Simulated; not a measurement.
Input (B97M-V/def2-TZVPD):

Input:
```yaml
crystal:
  periodic: [false, false, false]
  atoms:
    - {symbol: Rb, position_ang: [-0.00000000, -0.00000000, -0.47935972]}
    - {symbol: F, position_ang: [0.00000000, 0.00000000, 1.97070106]}
basis:
  gaussian:
    orbitals: def2-TZVPD
hamiltonian:
  xc: {name: B97M-V}
total_charge: -1
magnetization: {spin_polarized: true, initial_magnetization: 1}
output: {forces: true}
```

End of the output:

```
integrals: 0.05 GiB planned
521 factors; their error is unknown
mean field: 0.40 GiB planned
mean field evaluation 1: about -3043.2709 eV, gradient 1.0e2 eV
mean field evaluation 2: about -2647.0314 eV, gradient 3.7e2 eV
mean field evaluation 4: about -3218.8025 eV, gradient 2.2e2 eV
mean field evaluation 8: about -3304.9688 eV, gradient 1.4e2 eV
mean field evaluation 16: about -3374.7460 eV, gradient 4.1e-2 eV
mean field evaluation 32: about -3373.9654 eV, gradient 1.7e-2 eV
mean field -3374.74606951 eV, -124.0196305696 hartree, gradient 9.5e-6 eV, S^2 0.752591; 4 other end points of the search recorded, 0 dependent functions left out
the calculation of the forces begins
reference -3374.74613605 eV, -124.0196330148 hartree; 10, 9 occupied and 63, 64 virtual orbitals, 521 factors
Total energy: -3374.74613605 eV, -124.0196330148 hartree
Atom 0 at    -0.000000    -0.000000    -0.479360 Å, force    -0.000000     0.000000    -0.101613 eV/Å
Atom 1 at     0.000000     0.000000     1.970701 Å, force     0.000000     0.000000     0.101613 eV/Å
Dipole moment:    -0.000000    -0.000000    -0.376569 e Å
```
